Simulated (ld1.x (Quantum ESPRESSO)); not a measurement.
Building the TM potential for Pm (PBE, scalar-relativistic).

ld1.x (Quantum ESPRESSO) 7.5 input, shortened:

```
&input
   title='Pm', zed=61., rel=1, dft='PBE', iswitch=3,
   config='[Xe] 4f5 5d0 6s1 6p0'
 /
 &inputp
   pseudotype=2, tm=.true., lloc=0,
   nlcc=.true.
 /
4
5P  2  1   6.00   0.00  1.90  1.90  0.0
5D  3  2   0.00   0.00  2.15  2.15  0.0
4F  4  3   5.00   0.00  0.80  0.80  0.0
5S  1  0   2.00   0.00  2.10  2.10  0.0
 &test
   configts(1)='4f5 5s2 5p6 5d0 6s1 6p0'
 /
```

Occupied shells without a wave of their own: 6s. They enter only through the test configuration that unscreens the potential, and ld1.x also counts them in the model core charge.

All-electron outer shells of the reference configuration (PBE, scalar-relativistic, ld1.x):

| shell | level (eV) | outermost node (bohr) | outermost maximum (bohr) |
| --- | --- | --- | --- |
| 4p | -242.68 | 0.31 | 0.58 |
| 4d | -128.75 | 0.29 | 0.60 |
| 5s | -47.94 | 0.70 | 1.29 |
| 5p | -28.72 | 0.75 | 1.46 |
| 6s | -8.31 | 1.73 | 3.50 |
| 4f | -8.15 | – | 0.64 |
| 5d | -7.27 | 0.86 | 2.12 |
| 6p | -5.27 | 2.06 | 4.43 |

Q: Estimate the cutoffs (Ry, on a coarse ladder) from which the occupation-weighted sum of valence levels, in a spherical-Bessel basis at the reference potential, stays within 10 and 1 mRy of its value at 400 Ry.

A: over 300 Ry and over 300 Ry.

Q: What does a ghost test show?

A: No extra level below or beside the all-electron valence levels (p, d, f, s tested).

Q: Which valence shell sets the plane-wave cutoff?

A: 4f: its level needs over 300 Ry to come within 1 mRy, against 45 Ry for 5p.

Its largest configuration-test error is -1739 meV (4f4 5s2 5p6 5d0 6s0 6p0), which is poor. 5 of 7 tests not solved or not reliable. Not counted: 4f5 5s2 5p6 5d0 6s2 6p0 (solver errors, printed error -1536 eV); 4f5 5s2 5p6 5d0.5 6s1.5 6p0 (solver errors, printed error -1611 eV).

ld1.x takes every shell without a wave as core, so the model core holds the 6s electrons as well and exchange and correlation see them twice. This cancels in the reference configuration, but the file is broken for other ones, and its errors say nothing about a proper core correction.

The run behind this took 3.4 s on one thread (processor not recorded).
